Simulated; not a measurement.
A geometry optimisation was started from the structure below. [WCl6]+ (intended: bonds 6 Cl–W), positions of W1 and Cl2 exchanged; pre-relaxed with GFN2-xTB. The geometry shown is the pre-relaxed one.

```xyz
7

W     -0.2308     0.4016    -0.3634
Cl     0.4349    -2.0077     0.7729
Cl    -1.4851     0.5513     1.3917
Cl    -1.3012    -0.8830    -1.8253
Cl     1.4239    -0.8705     2.1277
Cl    -0.7019     2.4200    -1.1896
Cl     1.8602     0.3882    -0.9140
```
Charge +1, spin multiplicity 2.

**Question.** Describe the outcome of relaxing it with B3LYP (VWN5)/def2-SVP with def2 ECPs, unrestricted as run.

**Answer.** After 11 energy evaluations the energy has fallen by 11.1 kcal/mol and it keeps the bonding that the shown geometry already has, which is not the intended one. The end point (Cs): minimum.

Final geometry:
Bonds (Å): W1–Cl2 2.861, W1–Cl3 2.230, W1–Cl4 2.246, W1–Cl6 2.231, W1–Cl7 2.230, Cl2–Cl5 2.065; angles (°): Cl2–W1–Cl3 83.1, Cl2–W1–Cl4 76.7, Cl2–W1–Cl6 176.5, Cl2–W1–Cl7 83.1, Cl3–W1–Cl4 113.8, Cl3–W1–Cl6 98.4, Cl3–W1–Cl7 125.4, Cl4–W1–Cl6 99.8, Cl4–W1–Cl7 113.8, Cl6–W1–Cl7 98.4, W1–Cl2–Cl5 107.0.

Another start of this set ends 4.03 kcal/mol lower at this level (the intended structure, bonds 6 Cl–W; C2v). At the end point <S²> = 0.75. Spin–orbit coupling is left out, which matters for heavy atoms. The multiplicity was held at 2; other spin states were not compared, and one may lie lower. Bonds are judged by distance (1.2 times the sum of covalent radii, 1.32 for bridging hydrogen, 1.5 where pieces are held stiffly; atoms across a flat four-ring of two O, N, S or halogen bridges, and doubly bridged s-block atoms, are not joined).
